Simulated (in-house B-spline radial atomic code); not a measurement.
A calculation on the moscovium ion Mc⁷⁺: its settings, and results tabulated from the run. Computed with a radial B-spline atomic code at the basis-set limit: scalar-relativistic (X2C) r2SCAN0, spin-polarised, spherical fractional occupations, Fermi nucleus of rms radius 6.10357 fm.

Command:
```bash
python run_scf.py task.json out
```
Settings (nuclear radius in fm, mass in u):
```
Z                115
configuration    [Rn] 5f14 6d6 7s2
hamiltonian      x2c
method           r2scan0
spin_polarised   True
nucleus          fermi
rms_radius       6.10357
atomic_mass      290.19624
speed_of_light   137.035999084
```

Output (hartree, bohr):
```
 radial grid: 69 intervals, B-splines of order 8, outer radius 31.8182 bohr

 iter        energy (Eh)    residual
    1      -50550.851154    3.41e-01
    2      -50550.889805    2.68e-03
    3      -50550.889861    1.51e-03
    4      -50550.889866    7.99e-04
    5      -50550.889867    8.63e-05
    6      -50550.889867    9.28e-06
    7      -50550.889867    3.30e-06
    8      -50550.889867    1.26e-06
    9      -50550.889867    8.88e-08

 total energy                    -50550.88987
 kinetic                           74450.7645
 electron-nucleus                -141824.6157
 Hartree                           17575.5998
 exact exchange                     -184.7936
 exchange-correlation               -567.8448

 orbital      occ     eigenvalue          <r>       <r^2>       <1/r>       r_max
 1s up      1.000     -7570.1482   0.00823098 0.000104655     255.006    0.003724
 1s down    1.000     -7570.1486   0.00823098 0.000104655     255.006    0.003724
 2s up      1.000     -1566.7719    0.0377845  0.00177278     64.5223     0.03217
 2s down    1.000     -1566.7566    0.0377843  0.00177277     64.5229     0.03216
 2p up      3.000     -1176.8963    0.0388028   0.0018773     34.2977     0.02935
 2p down    3.000     -1176.8809    0.0388026  0.00187727     34.2979     0.02935
 3s up      1.000      -427.1884     0.101524   0.0119915     21.2632     0.09473
 3s down    1.000      -427.1843     0.101524   0.0119914     21.2629     0.09473
 3p up      3.000      -323.0446     0.111055   0.0144695     13.4844      0.1029
 3p down    3.000      -323.0402     0.111053   0.0144692     13.4845      0.1029
 3d up      5.000      -254.4834     0.104664   0.0128052     11.4505     0.08644
 3d down    5.000      -254.4722     0.104665   0.0128055     11.4502     0.08644
 4s up      1.000      -127.2123     0.218242   0.0540306     8.64715      0.2107
 4s down    1.000      -127.1997     0.218254   0.0540356     8.64613      0.2107
 4p up      3.000       -93.2757     0.244757   0.0682818     6.08811      0.2356
 4p down    3.000       -93.2666      0.24476   0.0682812     6.08762      0.2356
 4d up      5.000       -67.4963     0.255894   0.0753572      5.2302       0.241
 4d down    5.000       -67.4829       0.2559   0.0753579     5.22983       0.241
 5s up      1.000       -36.8528     0.431547    0.208482      3.8541      0.4196
 5s down    1.000       -36.8186     0.431636    0.208588     3.85392      0.4196
 5p up      3.000       -25.4544     0.496705    0.276972     2.87542      0.4788
 5p down    3.000       -25.4246     0.496956    0.277231     2.87339      0.4789
 4f up      7.000       -45.5122     0.242698   0.0677884     4.81487      0.2027
 4f down    7.000       -45.5016     0.242684   0.0677783     4.81503      0.2027
 5d up      5.000       -16.0154     0.562742    0.358475     2.40261      0.5298
 5d down    5.000       -15.9875     0.562825    0.358426     2.40105      0.5301
 6s up      1.000       -10.1523     0.865563    0.833852     1.70817      0.8226
 6s down    1.000       -10.0608     0.858677    0.820554     1.72807      0.8194
 6p up      3.000        -6.8453      1.05113     1.23008     1.27325      0.9831
 6p down    3.000        -6.6650      1.04251     1.21151     1.28957      0.9767
 5f up      7.000        -7.7665     0.654701    0.495136     1.97557      0.5771
 5f down    7.000        -7.7332     0.651774    0.489925     1.98205       0.577
 6d up      5.000        -4.1049      1.32462     1.96141    0.975647       1.208
 6d down    1.000        -3.8181      1.33915     2.01099    0.967109       1.209
 7s up      1.000        -3.5908      1.73315      3.3243    0.791581       1.662
 7s down    1.000        -3.4815      1.76783     3.45005    0.764531       1.681
```


Caution: exact exchange at fractional occupations of open shells leaves self-interaction of up to several eV.

One-electron X2C: radii and densities carry no picture-change correction, so inner-shell <1/r> comes out high (for 1s by about 2 % at Z = 33, 5 % at 54, 10 % at 75, 30 % at 118) and <r> low.

The run behind this took 0.37 s of wall time on one thread (processor not recorded).
